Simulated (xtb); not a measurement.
H12O6Zn (SMILES [OH2]->[Zn+2](<-[OH2])(<-[OH2])(<-[OH2])(<-[OH2])<-[OH2]), charge +2, singlet, at a GFN2-xTB geometry (such geometries of metal compounds can be far from the true shape); xtb 6.7.1 with GFN2-xTB with ALPB(water).

This input is right and runs as meant.

xtb was given this input:
```
$ xtb mol.xyz --gfn 2 --chrg 2 --uhf 0 --alpb water --json

# file mol.xyz
19

Zn    -0.00000000    -0.00000000     0.00000000
O     -0.68794774     1.64064429    -0.92214038
H     -1.49271480     1.70775651    -1.44990447
H     -0.27738361     2.51364239    -0.92277461
O      1.57056726     1.04144287     0.68120766
H      1.61931982     1.52897791     1.51224423
H      2.42176999     1.15066801     0.24051186
O      1.03700290    -0.48888826    -1.64345426
H      1.60028365    -1.26373687    -1.75753068
H      1.06793819     0.00582109    -2.47109831
O     -1.03700290     0.48888826     1.64345426
H     -1.60028365     1.26373687     1.75753068
H     -1.06793819    -0.00582109     2.47109831
O     -1.57056726    -1.04144287    -0.68120766
H     -1.61931982    -1.52897791    -1.51224423
H     -2.42176999    -1.15066801    -0.24051186
O      0.68794774    -1.64064429     0.92214038
H      0.27738361    -2.51364239     0.92277461
H      1.49271480    -1.70775651     1.44990447
```

It converges to -30.55689 Eh.

Edit:
```diff
-$ xtb mol.xyz --gfn 2 --chrg 2 --uhf 0 --alpb water --json
+$ xtb mol.xyz --gfn 2 --chrg 2 --uhf 0 --alpb water --iterations 3 --json
```

**Question.** What does the program do after this edit?

**Answer.** --iterations 3 is too few SCF cycles. The run doesn't converge: `-1- scf: Self consistent charge iterator did not converge`.

Edit:
```diff
-H      2.42176999     1.15066801     0.24051186
+H     2,42176999    1.15066801    0.24051186
```

**Question.** Predict the outcome of the edited job.

**Answer.** A coordinate of atom 7 has a decimal comma. The run ends without an error, but with the wrong result: -30.28030 Eh against -30.55689 Eh for the correct input (173.6 kcal/mol). Signs: gap 7.88 eV in place of 7.77 eV; gradient norm 2.001 Eh/bohr in place of 0.003 Eh/bohr.

Edit:
```diff
 19
-
```

**Question.** What happens when this is run?

**Answer.** The XYZ file lacks its comment line. The program stops before any SCF cycle: `-1- Error: Atom number missmatch in xyz file`.

Edit:
```diff
 # file mol.xyz
-19
+20
@@
 H      2.42176999     1.15066801     0.24051186
+H     2.42176999    1.15066801    0.24051186
```

**Question.** What does the program do after this edit?

**Answer.** The line of atom 7 was pasted twice. The program stops before any SCF cycle: `-1- Found *very* short distance of  0.000E+00 for H7-H8`.
